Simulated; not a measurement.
The numbers below are computed, except where a source is named.
All-electron atom: La+ in [Xe] 5d2.

Code: a radial shooting solver on a logarithmic mesh with Libxc functionals. Model: scalar-relativistic Kohn-Sham, PBEsol, spin-polarised, spherical densities, point nucleus; open shells are filled with parallel spins first (spin-orbit coupling, left out, can overturn this in heavy ions).

Energy parts (eV):
| part | energy |
|---|---|
| total | -231019.33 |
| kinetic | 244356.76 |
| electron-nucleus | -558975.10 |
| Hartree | 89035.35 |
| exchange-correlation | -5436.35 |

Orbitals (lengths in bohr, moments of r in powers of bohr; r(90%) holds 90 % of the orbital's charge):
| orbital | occ. | eigenvalue (eV) | r(90%) |
|---|---|---|---|
| 1s down | 1 | -38738.32 | 0.0452 |
| 1s up | 1 | -38738.31 | 0.0452 |
| 2s up | 1 | -6170.071 | 0.166 |
| 2s down | 1 | -6170.019 | 0.166 |
| 2p up | 3 | -5531.070 | 0.153 |
| 2p down | 3 | -5531.031 | 0.153 |
| 3s up | 1 | -1322.332 | 0.419 |
| 3s down | 1 | -1322.306 | 0.419 |
| 3p up | 3 | -1118.316 | 0.424 |
| 3p down | 3 | -1118.288 | 0.424 |
| 3d up | 5 | -825.0353 | 0.407 |
| 3d down | 5 | -824.9927 | 0.407 |
| 4s up | 1 | -269.7734 | 0.940 |
| 4s down | 1 | -269.6960 | 0.940 |
| 4p up | 3 | -203.4123 | 1.01 |
| 4p down | 3 | -203.3425 | 1.01 |
| 4d up | 5 | -107.4117 | 1.15 |
| 4d down | 5 | -107.3411 | 1.15 |
| 5s up | 1 | -42.9179 | 2.25 |
| 5s down | 1 | -42.3501 | 2.23 |
| 5p up | 3 | -26.6159 | 2.67 |
| 5p down | 3 | -25.7983 | 2.63 |
| 5d up | 2 | -7.6208 | 4.43 |
| 5d down | 0 | -6.3847 | 4.45 |

The highest occupied level is 5d up at -7.621 eV. Spin moment in Bohr magnetons: 2. The density falls to 0.001 e/bohr^3 at r = 4.39 bohr.

Cost: the run behind this took 0.28 s on one thread (processor not recorded).
